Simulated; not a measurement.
`[NH2][Zn][OH]` + HBr → `[NH2][Zn][Br]` + H₂O at 700 K and 1 bar (ligand exchange at a Zn–O bond).

Program: an electronic-structure code. Geometries: PBE0-D4/def2-TZVP. ΔE: electronic, gas phase. CBS: MP2 limit from def2 TZ/QZ plus the TZ coupled-cluster correction, frozen cores. This one scheme is used for every species. For Br outer-core shells are correlated without core-valence functions, which leaves a few kJ/mol of doubt a bond. Scalar relativity is left out up to krypton. One conformer a species, not always the lowest.

```csv
species,CCSD(T)/CBS energy (Eh),H − E (kJ/mol),S (J/(mol·K))
`[NH2][Zn][OH]`,-1910.09198,151.4,370.3
HBr,-2573.91920,36.5,223.7
`[NH2][Zn][Br]`,-4407.67573,114.2,373.5
H₂O,-76.37941,80.5,218.4
```

H − E and S are ideal-gas, rigid-rotor, harmonic terms from PBE0-D4/def2-TZVP, for one conformer and one mirror image of each species. 1 Eh = 2625.50 kJ/mol, R = 8.31446 J/(mol·K).

Task: By hand: ΔE, ΔH, ΔS and ΔG.

Result: ΔE = (-4407.67573) + (-76.37941) − (-1910.09198) − (-2573.91920) = -0.04396 Eh = -115.4 kJ/mol. Δ(H − E) = 114.2 + 80.5 − 151.4 − 36.5 = 6.8, so ΔH = -108.6 kJ/mol. ΔS = 373.5 + 218.4 − 370.3 − 223.7 = -2.1 J/(mol·K). ΔG = -108.6 − 700 × (-2.1)/1000 = -107.1 kJ/mol.

Task: By hand: the equilibrium constant, and the temperature at which ΔG would vanish if ΔH and ΔS stayed fixed.

Result: log₁₀ K = −ΔG/(RT ln 10) = 8.0. ΔG = 0 at ΔH/ΔS = 51714 K, far beyond where these terms or the molecules hold.

The number of gas molecules stays the same, so ΔS is small and ΔH decides. A doubt of 5 kJ/mol in ΔE shifts log₁₀ K by 0.4 here. Other conformers and mirror images would add mixing entropy, several J/(mol·K) or more a flexible species. These are equilibria of isolated gas molecules and say nothing of rates. Largest T1 diagnostic: 0.017 (customary marks: 0.02 for closed shells, 0.045 for open ones).

Wall-clock times of runs on species here (2 to 6 atoms): PBE0-D4/def2-TZVP relaxation (4 runs), 0.8 to 26 s each; PBE0-D4/def2-TZVP vibrational analysis (4 runs), 0.8 to 88 s each. They ran on 2 to 4 threads of AMD EPYC 7R13 (where recorded). Some hosts were shared, so the times are rough. The program was a development build.
